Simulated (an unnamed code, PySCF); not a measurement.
Molecule: InH, charge 0, multiplicity 1. 
Coordinates optimised at B3LYP-D3(BJ)/def2-TZVP (unnamed code):
```
In
H 1 1.8626
```
Charge 0, spin multiplicity 1.

Wanted: vertical triplet-singlet gap (E(triplet) - E(singlet); each state is the SCF solution reached for its spin), in kcal/mol. Cores are frozen in MP2, double hybrids, RPA and coupled cluster. Open shells: UHF or UKS. Spin-orbit coupling is left out. The frozen core is the preceding noble-gas configuration, with the filled d and f shells of earlier blocks. Past Kr the def2 sets carry scalar-relativistic core potentials. Basis-set limits of correlation are two-point, X^-3; Hartree-Fock from the larger set.

| level | program | vertical triplet-singlet gap (kcal/mol) | minus last row |
|---|---|---|---|
| HF/def2-TZVPPD | unnamed code | 32.8 | -13.0 |
| M06-2X/def2-TZVPD | PySCF | 45.1 | -0.7 |
| CAM-B3LYP/def2-TZVPD | unnamed code | 49.5 | 3.7 |
| wB97M-V/def2-TZVPD | unnamed code | 49.9 | 4.1 |
| RI-MP2/def2-TZVPPD | unnamed code | 43.6 | -2.2 |
| CCSD/CBS(def2-TZVPPD,def2-QZVPPD) | unnamed code | 45.9 | 0.1 |
| CCSD(T)/CBS(def2-TZVPPD,def2-QZVPPD) | unnamed code | 45.8 | 0.0 |
